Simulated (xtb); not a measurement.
Cl$_{3}$Er, quartet, geometry from GFN2-xTB (such geometries of metal compounds can be far from the true shape) (GFN-xTB holds the 4f electrons in the core, so unpaired electrons go into valence orbitals and the state isn't the physical one).

Here is a job for xtb.
```
$ xtb mol.xyz --gfn 2 --uhf 3 --opt --json

# file mol.xyz
4

Er     0.12289701     0.36847966     0.24914132
Cl     1.86868660    -0.78311988    -0.87755418
Cl    -0.95592314    -1.39457592     1.42011854
Cl    -1.40435151     0.70377715    -1.53912964
```

Question: What is the computed total energy at the end of the optimisation (xtb 6.7.1 with GFN2-xTB)?

Answer: -14.7283 Eh

Question: What dipole moment does GFN2-xTB give?

Answer: 3.15 D
